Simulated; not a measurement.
Reactions of C2H6SZn (`C[S][Zn][CH3]`).

Computed with an electronic-structure code on PBE0-D4/def2-TZVP structures; ΔE is electronic, products minus reactants. CCSD(T)/CBS adds triple-zeta CCSD(T) − MP2 to the extrapolated MP2 energy (def2 sets, frozen cores). This one scheme is used for every species. Double bonds are as drawn, so ΔE can hold a change between cis and trans. Functionals use def2-TZVPP. No spin–orbit coupling; open shells (•) take unrestricted orbitals. For Br, Se outer-core shells are correlated without core-valence functions, which leaves a few kJ/mol of doubt a bond. Scalar relativity is left out up to krypton. One conformer a species, not always the lowest.

```csv
reaction,HF/CBS(def2) (eV),ωB97X-V (eV)
`C[S][Zn][CH3]` + `[CH2]1[NH][AlH]1` → `C[N]1[CH2][AlH]1` + `C[S][ZnH]`,0.39,0.45
`C[S][Zn][CH3]` + H₂O → `C[S][Zn][OH]` + CH₄,-0.75,-0.61
`C[S][Zn][CH3]` → `[CH3]`• + `[CH3][Zn][S]`•,1.76,3.26
`C[S][Zn][CH3]` + `F[Si](F)(F)S` → `[CH3][Zn][S][Si](F)(F)F` + CH₃SH,-0.46,-0.44
`C[S][Zn][CH3]` + `C[SeH]` → `[CH3][Zn][Se]C` + CH₃SH,-0.24,-0.18
`C[S][Zn][CH3]` + `[SiH3]C/C=C/Cl` → `C[S][Zn][Cl]` + `C/C=C\C[SiH3]`,-2.12,-1.74
`C[S][Zn][CH3]` + `CC[Si]Br` → `C[S][Zn][Br]` + `CC[Si]C`,-0.54,-0.20
`C[S][Zn][CH3]` + `NBO` → `C[S][Zn][NH2]` + `CBO`,0.82,0.82
`C[S][Zn][CH3]` + `OC(F)CF` → `C[S][Zn][F]` + `CC(O)CF`,-1.18,-0.99
`C[S][Zn][CH3]` + `N=COC[SeH]` → `[CH3][Zn][O]C=N` + `CSC[SeH]`,-0.16,-0.21
```

Q: Give the CCSD(T)/CBS values in the same order. (An estimate is asked.)

A: Computed: 0.54, -0.59, 3.27, -0.42, -0.21, -1.78, -0.21, 0.81, -1.11, -0.26 eV.

Largest T1 diagnostic: 0.016, for `[CH3][Zn][O]C=N`.

Wall-clock times of runs on species here (3 to 15 atoms): PBE0-D4/def2-TZVPP single point (29 runs), 0.2 to 9.5 s each on 2 to 4 threads, plus one NVIDIA H100 GPU for one of the runs; PBE0-D4/def2-TZVP vibrational analysis (24 runs), 0.8 s to 2.9 min each on 2 to 4 threads, plus one NVIDIA H100 GPU for one of the runs. They ran on various AMD EPYC, Arm Neoverse and Intel Xeon processors (where recorded). Some hosts and some GPUs were shared, so the times are rough. The program was a development build.
